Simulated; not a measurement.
Values are calculated unless marked as measured or tabulated.
Correlation energies from several functionals, in hartree. Species: Xe [Xe]; Mn [Ar] 3d5 4s2; Te+ [Kr] 4d10 5s2 5p3; B4+ 1s1; Cu [Ar] 3d10 4s1. Code: a radial shooting solver on a logarithmic mesh with Libxc functionals. Model: non-relativistic Kohn-Sham, LDA (Slater exchange, Perdew-Wang correlation), spin-polarised, spherical densities, point nucleus. Every spin shell is full or empty, so the densities are truly spherical. Functionals are evaluated on that one density, not self-consistently.

| functional | Xe | Mn | Te+ | B4+ | Cu |
|---|---|---|---|---|---|
| PW92 | -5.1782 | -2.0528 | -4.8961 | -0.040465 | -2.5436 |
| VWN5 | -5.2002 | -2.0628 | -4.9179 | -0.040395 | -2.5558 |
| PZ | -5.1789 | -2.0421 | -4.8929 | -0.040669 | -2.5387 |
| Wigner | -2.8817 | -1.2148 | -2.6618 | 0 | -1.5144 |
| PBEsol | -3.2951 | -1.2048 | -3.0938 | -0.0087022 | -1.5387 |
| LYP | -2.7462 | -1.0860 | -2.5823 | 0 | -1.3697 |
| P86 | -3.3069 | -1.1910 | -3.1001 | 0.0041590 | -1.5239 |
| PW91 | -3.1463 | -1.1370 | -2.9547 | -0.0083089 | -1.4557 |
| AM05 | -4.8285 | -1.8798 | -4.5659 | -0.035322 | -2.3403 |
| OP (B88) | -2.6667 | -1.0375 | -2.5030 | 0 | -1.3185 |
| TPSS | -2.9174 | -1.0462 | -2.7339 | 0 | -1.3432 |
| SCAN | -2.9078 | -1.0591 | -2.7321 | 0 | -1.3652 |
| B95 | -3.5537 | -1.2338 | -3.3356 | 0 | -1.5985 |
| Tao-Mo | -2.8172 | -0.98199 | -2.6408 | 0 | -1.2770 |

Cost: 5 timed runs behind this needed 0.04 to 0.21 s of wall time each (median 0.18 s), on one thread (processor not recorded).
